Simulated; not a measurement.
[Cu(dth)(H2O)2]2+ (C₄H₁₄CuO₂S₂²⁺) was relaxed with PBE-D4 (def2-SVP) in these states: charge +2 doublet, charge +2 quartet. The geometries follow in no particular order.

A:

Cartesian coordinates in Å:
```
Cu -1.222 -0.779 -0.314
S -0.575 1.461 -0.200
C -1.287 1.957 1.383
C 2.169 2.138 0.337
C 2.750 1.020 0.900
S 0.985 -1.185 0.329
C 1.722 -1.696 -1.237
H -1.115 3.043 1.524
H -2.380 1.762 1.345
H -0.850 1.386 2.228
H 1.664 2.891 0.966
H 2.315 2.391 -0.727
H 2.680 0.814 1.982
H 3.430 0.380 0.312
H 1.692 -0.881 -1.990
H 1.144 -2.563 -1.625
H 2.770 -2.007 -1.052
O -1.598 -2.757 -0.645
H -1.389 -3.506 -0.049
H -2.230 -3.095 -1.312
O -3.184 -0.307 -0.620
H -3.947 -0.827 -0.292
H -3.543 0.359 -1.242
```

B:

```xyz
23

Cu    1.141   -0.074   -0.434
S     0.151    0.923    1.436
C    -0.078    2.643    0.886
C    -1.548    0.213    1.408
C    -2.101    0.028    0.007
S    -0.950   -0.861   -1.124
C    -0.952   -2.571   -0.500
H    -0.574    3.196    1.711
H     0.936    3.055    0.730
H    -0.674    2.719   -0.043
H    -2.193    0.882    2.017
H    -1.456   -0.740    1.968
H    -2.305    0.989   -0.510
H    -3.056   -0.540    0.015
H    -0.780   -2.628    0.592
H    -0.147   -3.100   -1.045
H    -1.929   -3.023   -0.763
O     2.025   -1.191   -1.902
H     1.787   -1.187   -2.852
H     2.903   -1.620   -1.835
O     2.893    0.874    0.010
H     3.564    1.139   -0.652
H     3.344    0.873    0.880
```

Judge from the bond lengths which geometry belongs to which state (an estimate).

A is the charge +2 quartet (C5–S6 2.881 Å, S2–C4 2.877 Å, C4–C5 1.380 Å); B is the charge +2 doublet (C5–S6 1.841 Å, S2–C4 1.841 Å, C4–C5 1.517 Å).

The charge +2 quartet has come apart into loosely held pieces.

Time and hardware: of two timed runs behind this (PBE-D4/def2-SVP relaxation; inputs of 23 atoms), the shorter needed 78 s of wall time and the longer 90 s, on 4 threads of Intel Xeon Platinum 8488C. Launch command: `dft run in.yaml --threads 4 --pin off --events-out ev --progress --plain --max-ram 9574MiB`. The hosts were shared, so the times are rough. The program was a development build.
